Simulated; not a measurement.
Reactions of C$_{2}$H$_{4}$N$_{2}$ (`C=NC=N`).

Gas-phase electronic energies from the program, PBE0-D4/def2-TZVP geometries. CCSD(T)/CBS adds triple-zeta CCSD(T) − MP2 to the extrapolated MP2 energy (def2 sets, frozen cores). This one scheme is used for every species, atoms too. DFT in def2-TZVPP. Open shells (•) are unrestricted, without spin–orbit coupling. Spin–orbit coupling would lower the free atoms: a little for C. For Br outer-core shells are correlated without core-valence functions, so the limit isn't a true one: a few kJ/mol of doubt a bond, and 10 to 20 or more in all where bonds break to atoms. Scalar relativity is left out up to krypton. One conformer a species, not always the lowest.

| reaction | ωB97X-V (eV) | revPBE-D4 (eV) | CCSD(T)/CBS(def2) (eV) |
| --- | --- | --- | --- |
| `C=NC=N` + HBr → `N=CBr` + `C=N` | 0.32 | 0.27 | 0.31 |
| `C=NC=N` → `NC#CN` | 0.87 | 0.92 | 0.91 |
| `C=NC=N` → 2 C• + 4 H• + 2 N• | 33.19 | 33.57 | 32.98 |
| `C=NC=N` → `NC1=CN1` | 2.11 | 2.03 | 2.21 |
| `C=NC=N` + `C=S` → `N=CC=S` + `C=N` | -0.05 | -0.10 | -0.09 |

Largest T1 diagnostic: 0.016, for `C=S`.

Wall-clock times of runs on species here (2 to 8 atoms): revPBE-D4/def2-TZVPP single point (8 runs), 0.55 to 2.1 s each; PBE0-D4/def2-TZVP vibrational analysis (8 runs), 3.5 to 80 s each. They ran on 2 threads of various AMD EPYC and Arm Neoverse processors (where recorded). Some hosts were shared with other jobs. The program was a development build.
